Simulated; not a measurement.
Results of a calculation; reference values are marked as such.
The mendelevium ion Md42+, 59 electrons, occupied as [Kr] 4d10 4f13. Level of theory: Dirac Kohn-Sham, PBE, spin-unpolarised, spherical densities, point nucleus; open shells are shared between the two j in proportion to 2j + 1 (a radial shooting solver on a logarithmic mesh with Libxc functionals).

Unscreened Slater integrals over Kohn-Sham orbitals (hartree). Large and small components are both included. Empty in this configuration: 5s1/2.

integral,value
"F0(4f7/2,4f7/2)",3.1686
"F2(4f7/2,4f7/2)",1.6784
"F4(4f7/2,4f7/2)",1.0952
"F6(4f7/2,4f7/2)",0.80121
"F0(4f7/2,4f5/2)",3.1934
"F2(4f7/2,4f5/2)",1.6876
"F4(4f7/2,4f5/2)",1.1003
"G2(4f7/2,4f5/2)",1.6656
"G4(4f7/2,4f5/2)",1.0866
"G6(4f7/2,4f5/2)",0.79484
"F0(4f7/2,4d5/2)",3.0292
"F2(4f7/2,4d5/2)",1.5071
"F4(4f7/2,4d5/2)",0.97738
"G1(4f7/2,4d5/2)",1.5611
"G3(4f7/2,4d5/2)",1.0698
"G5(4f7/2,4d5/2)",0.78365
"F0(4f7/2,4d3/2)",3.0841
"F2(4f7/2,4d3/2)",1.5439
"G3(4f7/2,4d3/2)",1.1079
"G5(4f7/2,4d3/2)",0.80842
"F0(4f7/2,5s1/2)",2.1304
"G3(4f7/2,5s1/2)",0.24622
"F0(4f5/2,4f5/2)",3.2190
"F2(4f5/2,4f5/2)",1.6979
"F4(4f5/2,4f5/2)",1.1062
"F0(4f5/2,4d5/2)",3.0502
"F2(4f5/2,4d5/2)",1.5069
"F4(4f5/2,4d5/2)",0.97385
"G1(4f5/2,4d5/2)",1.5397
"G3(4f5/2,4d5/2)",1.0558
"G5(4f5/2,4d5/2)",0.77356
"F0(4f5/2,4d3/2)",3.1066
"F2(4f5/2,4d3/2)",1.5453
"G1(4f5/2,4d3/2)",1.6336
"G3(4f5/2,4d3/2)",1.1102
"F0(4f5/2,5s1/2)",2.1377
"G3(4f5/2,5s1/2)",0.24064
"F0(4d5/2,4d5/2)",2.9548
"F2(4d5/2,4d5/2)",1.5043
"F4(4d5/2,4d5/2)",1.0203
"F0(4d5/2,4d3/2)",3.0032
"F2(4d5/2,4d3/2)",1.5225
"G2(4d5/2,4d3/2)",1.5073
"G4(4d5/2,4d3/2)",1.0229
"F0(4d5/2,5s1/2)",2.1051
"G2(4d5/2,5s1/2)",0.27243
"F0(4d3/2,4d3/2)",3.0551
"F2(4d3/2,4d3/2)",1.5468
"F0(4d3/2,5s1/2)",2.1210
"G2(4d3/2,5s1/2)",0.25459
"F0(5s1/2,5s1/2)",1.7860

Run time: the calculation behind this took 0.13 s (wall time) on one thread (processor not recorded).
